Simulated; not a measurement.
The astatine anion At-, [Rn], held by a Watson sphere: a shell of charge +0.88 at radius R that stands for the Madelung well of a crystal (potential energy -0.88/R inside, -0.88/r outside, in hartree with lengths in bohr). Method: scalar-relativistic Kohn-Sham, LB94 model potential, spin-polarised, spherical densities, point nucleus; computed with a radial shooting solver on a logarithmic mesh with Libxc functionals. Response by self-consistent Sternheimer equations with the Hartree and adiabatic LDA kernel, the relativistic mass of each level held fixed and spin-orbit coupling left out. The sphere does not respond.

\begin{tabular}{lrrrrrrr}
R (bohr) & e(5d) (eV) & e(6s) (eV) & e(6p) (eV) & <r> 6p (bohr) & sum of <r^2> (bohr^2) & X-ray form factor at sin(theta)/lambda = 0.1 1/angstrom & alpha (bohr^3) \\ \hline
2.67 & -44.424 & -23.569 & -10.462 & 2.615 & 83.21 & 80.826 & 43.26 \\
3.39 & -43.699 & -22.711 & -9.739 & 2.680 & 85.86 & 80.728 & 50.24 \\
4.04 & -43.109 & -22.051 & -9.092 & 2.718 & 87.55 & 80.676 & 56.16 \\
5.11 & -42.244 & -21.146 & -8.173 & 2.750 & 89.12 & 80.636 & 63.52 \\
5.28 & -42.121 & -21.021 & -8.046 & 2.752 & 89.27 & 80.632 & 64.39 \\
5.68 & -41.852 & -20.747 & -7.769 & 2.758 & 89.55 & 80.627 & 66.13 \\
6.31 & -41.475 & -20.367 & -7.385 & 2.763 & 89.85 & 80.622 & 68.12 \\
6.35 & -41.453 & -20.345 & -7.363 & 2.763 & 89.86 & 80.622 & 68.22 \\
\end{tabular}

Cost: 8 timed runs behind this took 0.44 to 0.45 s of wall time each (median 0.45 s), on one thread of Arm Neoverse V2. The hosts were shared with other jobs, which can slow a run.
